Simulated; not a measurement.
# Molecular dynamics of BCl2H3OS

input.yaml

```yaml
crystal:
  periodic: [false, false, false]
  atoms:
    - { symbol: B, position_ang: [0.209078, 0.194479, 0.020927] }
    - { symbol: Cl, position_ang: [-0.112568, -0.559195, 2.113752] }
    - { symbol: Cl, position_ang: [1.824986, -0.295243, -0.50724] }
    - { symbol: O, position_ang: [-0.854077, -0.199307, -0.695528] }
    - { symbol: H, position_ang: [-1.713514, -0.046556, -0.312381] }
    - { symbol: S, position_ang: [0.150127, 2.064957, 0.743776] }
    - { symbol: H, position_ang: [1.470414, 2.208066, 0.926452] }
    - { symbol: H, position_ang: [-0.043246, 1.038299, 1.922141] }
basis:
  gaussian: { orbitals: def2-SVP }
hamiltonian:
  xc: { name: BHLYP }
  dispersion: d4
md:
  timestep: 0.5
  n_steps: 200
  ensemble: nve
  temperature: 100.0
  initial_velocities: maxwell_boltzmann
  seed: 6274
```

Command:

```bash
$ dft run input.yaml --threads 2 --pin off --max-ram 3072MiB --backend cpu --events-out ev --progress --plain --runs-dir out
```

It starts at the highest image of a converged band. Of that band: The profile has 2 maxima (images 3, 5) with wells between them (image 4): this band takes more than one step, which may be the mechanism or a detour left from its start path. A vibrational analysis at the climbing image gives one clearly imaginary mode, 1059i cm⁻¹: a first-order saddle point.

Output, in part (step lines, the closing report, with atoms numbered from 0):

```
md step     0: t =     0.00 fs  T =   100.0 K  F+E_penalty+E_count = -38640.81303996 eV  E_kin = 0.077556 eV  conserved = -38640.73548396 eV  (27 SCF iters)
md step     1: t =     0.50 fs  T =    97.6 K  F+E_penalty+E_count = -38640.81113267 eV  E_kin = 0.075702 eV  conserved = -38640.73543053 eV  (33 SCF iters)
md step     2: t =     1.00 fs  T =    91.1 K  F+E_penalty+E_count = -38640.80589757 eV  E_kin = 0.070629 eV  conserved = -38640.73526856 eV  (26 SCF iters)
md step     3: t =     1.50 fs  T =    83.5 K  F+E_penalty+E_count = -38640.79985915 eV  E_kin = 0.064773 eV  conserved = -38640.73508577 eV  (26 SCF iters)
md step     4: t =     2.00 fs  T =    78.4 K  F+E_penalty+E_count = -38640.79582571 eV  E_kin = 0.060832 eV  conserved = -38640.73499352 eV  (26 SCF iters)
md step     5: t =     2.50 fs  T =    77.6 K  F+E_penalty+E_count = -38640.79521456 eV  E_kin = 0.060171 eV  conserved = -38640.73504394 eV  (26 SCF iters)
md step     6: t =     3.00 fs  T =    80.0 K  F+E_penalty+E_count = -38640.79727160 eV  E_kin = 0.062082 eV  conserved = -38640.73518944 eV  (26 SCF iters)
md step     7: t =     3.50 fs  T =    83.1 K  F+E_penalty+E_count = -38640.79977622 eV  E_kin = 0.064452 eV  conserved = -38640.73532445 eV  (26 SCF iters)
[... lines left out ...]
Total energy: -38641.70891674 eV, -1420.0566103993 hartree
Atom 0 at     0.335672     0.743654    -0.555955 Å, force    -1.348897    -0.602600     0.574222 eV/Å
Atom 1 at    -0.248803    -1.267884     2.992349 Å, force     0.095784    -0.796528     0.796840 eV/Å
Atom 2 at     1.828501    -0.168421    -0.576572 Å, force     0.071737    -0.077008    -0.079468 eV/Å
Atom 3 at    -0.835727     0.101711    -0.872317 Å, force     1.886172     0.381398    -0.264895 eV/Å
Atom 4 at    -1.542671     0.706068    -1.034322 Å, force    -0.671365     0.283306     0.101988 eV/Å
Atom 5 at     0.242387     2.440952     0.100718 Å, force     0.234491     0.049095    -0.004470 eV/Å
Atom 6 at     1.475651     2.529600     0.637916 Å, force    -0.177945    -0.066476    -0.286852 eV/Å
Atom 7 at    -0.134980    -2.198333     3.917298 Å, force    -0.089978     0.828813    -0.837365 eV/Å
Dipole moment:    -0.101753     0.059981     0.217885 e Å
```

The steps, from the saved trajectory:

| time (fs) | T (K) | potential energy less start (eV) | conserved less start (meV/atom) |
| --- | --- | --- | --- |
| 0 | 100 | 0.000 | 0.00 |
| 3 | 80 | 0.016 | 0.04 |
| 6 | 75 | 0.020 | 0.06 |
| 9 | 116 | -0.012 | 0.04 |
| 12 | 199 | -0.077 | -0.02 |
| 15 | 234 | -0.103 | 0.07 |
| 18 | 416 | -0.245 | 0.00 |
| 21 | 521 | -0.326 | 0.04 |
| 24 | 714 | -0.476 | -0.04 |
| 27 | 790 | -0.535 | 0.09 |
| 30 | 956 | -0.664 | -0.05 |
| 33 | 983 | -0.684 | 0.03 |
| 36 | 1102 | -0.778 | -0.08 |
| 39 | 1033 | -0.723 | 0.07 |
| 42 | 1043 | -0.731 | -0.01 |
| 45 | 1037 | -0.727 | 0.01 |
| 48 | 1095 | -0.772 | 0.01 |
| 51 | 1160 | -0.822 | -0.01 |
| 54 | 1198 | -0.851 | 0.03 |
| 57 | 1330 | -0.954 | -0.04 |
| 60 | 1347 | -0.966 | 0.09 |
| 63 | 1409 | -1.016 | -0.04 |
| 66 | 1336 | -0.958 | 0.03 |
| 69 | 1339 | -0.961 | -0.05 |
| 72 | 1230 | -0.876 | 0.06 |
| 75 | 1188 | -0.844 | 0.01 |
| 78 | 1180 | -0.838 | 0.00 |
| 81 | 1202 | -0.854 | 0.04 |
| 84 | 1286 | -0.920 | -0.04 |
| 87 | 1270 | -0.907 | 0.04 |
| 90 | 1360 | -0.977 | -0.06 |
| 93 | 1308 | -0.936 | 0.10 |
| 96 | 1343 | -0.964 | -0.04 |
| 99 | 1245 | -0.888 | 0.03 |

The run went to its last step. The conserved energy stayed within 0.11 meV per atom of its start (net change -0.00088 meV per atom), so the integration is sound. The kinetic energy rose, since the run started high on the potential surface and went downhill. It ends in pieces (BClH2OS + ClH), so much of that is their flight and rotation, not heat. A run of 0.1 ps of so small a system gives no equilibrium averages. The orbitals stay closed-shell, which can raise the energy where a bond breaks towards radicals; this wasn't checked here.

Between its relaxed ends the band would form B1–S6, Cl2–H8 and break B1–Cl2, S6–H8. These pairs go: B1–S6 2.01 → 1.82 Å, Cl2–H8 1.61 → 1.32 Å, B1–Cl2 2.25 → 4.12 Å, S6–H8 1.57 → 6.02 Å. In the last frame they stand as after the step (other bonds may differ from the relaxed reactants and products). It ends as BClH2OS + ClH. Pairs count as bonded within 1.25 times the sum of covalent radii (0.12 Å more for H–H).

Last frame:

```xyz
8
Properties=species:S:1:pos:R:3
B 0.336 0.744 -0.556
Cl -0.249 -1.268 2.992
Cl 1.829 -0.168 -0.577
O -0.836 0.102 -0.872
H -1.543 0.706 -1.034
S 0.242 2.441 0.101
H 1.476 2.530 0.638
H -0.135 -2.198 3.917
```

Run time: 9.3 min on 2 threads of Intel(R) Xeon(R) Platinum 8259CL CPU @ 2.50GHz (Skylake/Cascade Lake) (shared host), peak memory 0.24 GiB.
